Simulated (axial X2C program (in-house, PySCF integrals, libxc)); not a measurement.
Values are calculated unless marked as measured or tabulated.
# DbSe⁺: input and output of an EOM-EE-CCSD run

Program: an in-house all-electron X2C program for linear molecules (integrals from PySCF).

Input and command:
```json
{"zs": [105, 34], "q": 1, "bas": ["dyall-acv3z", "dyall-acv3z"], "r0": 2.43, "eom": "ee", "thr": -2.0, "nmax": 88}
```
```bash
python soeom.py task.json out
```

Keys: zs atomic numbers; q charge; bas basis sets; r0 starting distance in Å; eom kind of EOM run; thr threshold in hartree for freezing inner shells (an s shell follows its p shell); nmax most natural virtual spinors.

Output at R = 2.271 Å (near the PBE0 minimum at charge 1 of the determinant lowest at the starting distance; the state shown can have its own minimum elsewhere), reference DbSe⁺:

```
two-component X2C + atomic mean field  HF
basis functions 349  fitting functions 1668  grid points 5799
iter        total energy     max residual
   1     -42058.077300280     2.81e+00
   2     -42058.140349837     1.78e-02
   3     -42058.141342135     2.57e-01
   4     -42058.143962240     2.35e-02
   5     -42058.144070763     1.02e-02
   6     -42058.144142884     7.67e-03
   7     -42058.144162708     8.21e-04
   8     -42058.144169251     1.41e-03
   9     -42058.144171872     1.04e-03
  10     -42058.144172623     1.51e-04
  11     -42058.144173038     4.16e-04
  12     -42058.144173216     3.01e-04
  13     -42058.144173255     5.02e-05
  14     -42058.144173263     2.56e-05
  15     -42058.144173265     2.94e-05
  16     -42058.144173265     6.26e-06
  17     -42058.144173265     2.04e-06
  18     -42058.144173265     2.67e-06
  19     -42058.144173265     8.24e-07
converged
one-electron -58460.88893459  Coulomb 16326.24979131  exact exchange -705.23624943  xc functional 0.00000000  nuclear repulsion 831.86377939  atomic mean-field constant -50.13255994
correlated 18  virtual 410  natural virtual 84  E(MP2) -0.485796160  MP2 remainder -0.126769798
iter   CCSD correlation   residual
   1     -0.336160958   2.57e-01
   2     -0.352291578   1.58e-01
   3     -0.358204382   6.04e-02
   4     -0.358984387   2.66e-02
   5     -0.359213444   1.28e-02
   6     -0.359297901   5.79e-03
   7     -0.359309070   3.03e-03
   8     -0.359326150   1.49e-03
   9     -0.359326132   8.50e-04
  10     -0.359326288   4.86e-04
  11     -0.359324848   2.60e-04
  12     -0.359324788   1.40e-04
  13     -0.359323962   8.20e-05
  14     -0.359324524   4.56e-05
  15     -0.359324145   2.31e-05
  16     -0.359324344   1.09e-05
  17     -0.359324264   5.59e-06
  18     -0.359324274   3.42e-06
(T) -0.022558069  T1 0.0433  D1 0.0853  max T2 0.121
EOM-EE-CCSD roots
2*Omega      energy/Eh   energy/eV  one-particle weight
    0       0.06779209      1.8447      0.959
    0       0.07101493      1.9324      0.956
    0       0.07502275      2.0415      0.916
    0       0.08015819      2.1812      0.909
    0       0.10921585      2.9719      0.929
    2       0.01840302      0.5008      0.970
    2       0.07591672      2.0658      0.945
    2       0.08974761      2.4422      0.919
    2       0.10121997      2.7543      0.913
    4       0.02865575      0.7798      0.968
    4       0.08605470      2.3417      0.928
    4       0.09260852      2.5200      0.921
    6       0.04820138      1.3116      0.970
```
T1 in the output is the amplitude norm over the root of the electron number; divide by √2 for the Lee–Taylor value.

Reference electrons by ω block (each with its −ω partner): 1/2: 39, 3/2: 20, 5/2: 8, 7/2: 2. Root energies count from the CCSD energy of the reference. The reference has large amplitudes (orbital relaxation or multireference character). All roots sought are printed; those with a small one-particle weight need a further excitation, are placed far too high, and may in truth lie low or lowest. Inner shells are frozen, and levels at this size can be off by some tenths of an eV.

Run time: the run behind this (2 atoms in its input) needed 90 s of wall time on one thread of Arm Neoverse V2. The host was shared with other jobs, which can slow a run.
